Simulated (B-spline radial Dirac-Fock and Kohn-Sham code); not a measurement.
# Core and valence levels of Ru⁴⁺

System: Ru⁴⁺, configuration 1s2 2s2 2p6 3s2 3p6 3d10 4s2 4p6 4d4, inside a Watson sphere of charge -4 and radius 1.8 Å (a model of the Madelung potential; inside it an electron's potential energy is raised by 32.0 eV); nuclear rms radius 4.4809 fm (A = 102).

Input file task.json (cfg lists n, l and occupation; rrms is the nuclear radius in fm):

```json
{"items": [{
  "Z": 44,
  "q": 4,
  "cfg": [[1, 0, 2], [2, 0, 2], [2, 1, 6], [3, 0, 2], [3, 1, 6], [3, 2, 10], [4, 0, 2], [4, 1, 6], [4, 2, 4]],
  "A": 102,
  "rrms": 4.4809,
  "watson": [-4, 1.8],
  "do": ["binding"]
}]}
```

Command: `python xray_run.py task.json out`

The computed values come from a radial finite-basis atomic code: Dirac-Fock ΔSCF + Breit + QED. Correlation energy is missing from these numbers. Energies are counted from the vacuum level.

All terms are in eV, carry their sign (relaxation lowers the binding energy) and add up to the binding energy; ⟨r⟩ is the mean radius of the orbital in the initial state.

```
  subshell  −ε (Koopmans)  relaxation   Gaunt  retardation  self-energy  vacuum polarisation  binding energy  ⟨r⟩ (bohr)
    K (1s)        22272.0      -57.45  -45.62         3.45       -23.99                 2.87         22151.2       0.033
   L1 (2s)         3300.0      -28.67   -3.83         0.19        -2.81                 0.31          3265.2       0.145
L2 (2p1/2)         3040.6      -31.70   -6.99         0.77         0.25                -0.01          3002.9       0.124
L3 (2p3/2)         2908.9      -30.86   -4.99         0.88        -0.01                -0.02          2873.9       0.128
   M1 (3s)          633.0       -9.77   -0.47         0.01        -0.53                 0.06           622.3       0.400
M2 (3p1/2)          531.0      -10.06   -0.96         0.10         0.05                 0.00           520.1       0.394
M3 (3p3/2)          507.8       -9.74   -0.61         0.12         0.00                 0.00           497.6       0.404
M4 (3d3/2)          328.5      -10.86   -0.20         0.00         0.05                 0.00           317.5       0.381
M5 (3d5/2)          324.0      -10.72   -0.05         0.00         0.04                 0.00           313.3       0.384
   N1 (4s)          112.8       -1.90   -0.07         0.00        -0.09                 0.01           110.8       1.009
N2 (4p1/2)          78.80       -1.68   -0.13         0.01         0.01                 0.00           77.01       1.082
N3 (4p3/2)          75.05       -1.59   -0.07         0.02         0.00                 0.00           73.41       1.107
 N4,5 (4d)          27.16       -0.93    0.01         0.00         0.01                 0.00           26.24       1.375
```

For the deepest level, K (1s), the Breit terms make up -0.190 % of the binding energy, QED -0.095 % and orbital relaxation -0.259 %.

Spin-orbit splittings: 2p 129.0 eV, 3p 22.50 eV, 3d 4.17 eV, 4p 3.60 eV.
